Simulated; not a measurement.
`C[SiH2][GaH][Br]` + H–F → `[F][GaH][Br]` + `C[SiH3]` at 700 K and 1 bar (cleavage of the Ga–Si bond).

Gas-phase electronic energies from the program, PBE0-D4/def2-TZVP geometries. CCSD(T)/CBS is the MP2 limit (def2-TZVPP, def2-QZVPP) plus CCSD(T) − MP2 in def2-TZVPP, frozen cores. This one scheme is used for every species. For Br, Ga outer-core shells are correlated without core-valence functions, which leaves a few kJ/mol of doubt a bond. Scalar relativity is left out up to krypton. One conformer a species, not always the lowest.

```
           species  CCSD(T)/CBS energy (Eh)  H − E (kJ/mol)  S (J/(mol·K))
`C[SiH2][GaH][Br]`              -4828.06334           242.9          514.7
               H–F               -100.39570            45.2          198.5
    `[F][GaH][Br]`              -4597.74300            67.4          364.6
         `C[SiH3]`               -330.73916           210.8          332.0
```

H − E and S are ideal-gas, rigid-rotor, harmonic terms from PBE0-D4/def2-TZVP, for one conformer and one mirror image of each species. 1 Eh = 2625.50 kJ/mol, R = 8.31446 J/(mol·K).

**Question.** By hand: ΔE, ΔH, ΔS and ΔG.

**Answer.** ΔE = (-4597.74300) + (-330.73916) − (-4828.06334) − (-100.39570) = -0.02312 Eh = -60.7 kJ/mol. Δ(H − E) = 67.4 + 210.8 − 242.9 − 45.2 = -9.9, so ΔH = -70.6 kJ/mol. ΔS = 364.6 + 332.0 − 514.7 − 198.5 = -16.6 J/(mol·K). ΔG = -70.6 − 700 × (-16.6)/1000 = -59.0 kJ/mol.

**Question.** By hand: the equilibrium constant, and the temperature at which ΔG would vanish if ΔH and ΔS stayed fixed.

**Answer.** log₁₀ K = −ΔG/(RT ln 10) = 4.4. ΔG = 0 at ΔH/ΔS = 4253 K, far beyond where these terms or the molecules hold.

ΔH outweighs TΔS. A doubt of 5 kJ/mol in ΔE shifts log₁₀ K by 0.4 here. Other conformers and mirror images would add mixing entropy, several J/(mol·K) or more a flexible species. Modes under 60 cm⁻¹, often nearly free rotors, make the harmonic entropy too high. These are equilibria of isolated gas molecules and say nothing of rates. Largest T1 diagnostic: 0.012 (customary marks: 0.02 for closed shells, 0.045 for open ones).

Wall-clock times of runs on species here (2 to 10 atoms): CCSD(T)/def2-QZVPP single point, 0.75 s on 2 threads; PBE0-D4/def2-TZVPP single point (4 runs), 0.15 to 3.9 s each on 2 to 4 threads; PBE0-D4/def2-TZVP relaxation (4 runs), 0.76 s to 1.7 min each on 2 to 4 threads; MP2/def2-QZVPP single point (2 runs), 19 to 24 s each on 2 to 4 threads; CCSD(T)/def2-TZVPP single point (4 runs), 0.25 s to 3.4 min each on 2 to 4 threads; PBE0-D4/def2-TZVP vibrational analysis (4 runs), 1.2 s to 3.1 min each on 2 to 4 threads. They ran on AMD EPYC 7B13 or Arm Neoverse V2 (where recorded). Some hosts were shared, and the program was a development build.
